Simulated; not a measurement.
The mean radii <r> (bohr) of the occupied orbitals of an atom or ion are listed with their occupations. All-electron calculation, scalar-relativistic Kohn-Sham, r2SCAN, spin-polarised, spherical densities, finite nucleus; meta-GGA in the generalised Kohn-Sham scheme; Fermi nuclear charge, rms radius of each element as measured or else 0.836 A^(1/3) + 0.57 fm. Program: a radial shooting solver on a logarithmic mesh with Libxc functionals.

orbital  occ.      <r>
1s down     1  0.01410
1s up       1  0.01410
2s up       1  0.05922
2s down     1  0.05922
2p up       3  0.05486
2p down     3  0.05486
3s up       1   0.1521
3s down     1   0.1519
3p up       3   0.1555
3p down     3   0.1554
3d up       5   0.1413
3d down     5   0.1411
4s up       1   0.3172
4s down     1   0.3177
4p up       3   0.3347
4p down     3   0.3353
4d up       5   0.3378
4d down     5   0.3386
4f up       4   0.3167

Name the element and its charge. Open shells, if any, are filled with parallel spins first.

Answer. Z = 90, thorium, charge +40: Th40+ in [Kr] 4d10 4f4. The 1s radius gives Z: for a bare nucleus <r> = (2 gamma + 1)/(2Z) with gamma = sqrt(1 - (Z/c)^2), 0.01393 bohr for Z = 90, and screening makes it slightly larger (0.01410 here). The occupations add up to 50, and the charge is Z minus that.

The calculation behind this took 0.12 s on one thread (processor not recorded).
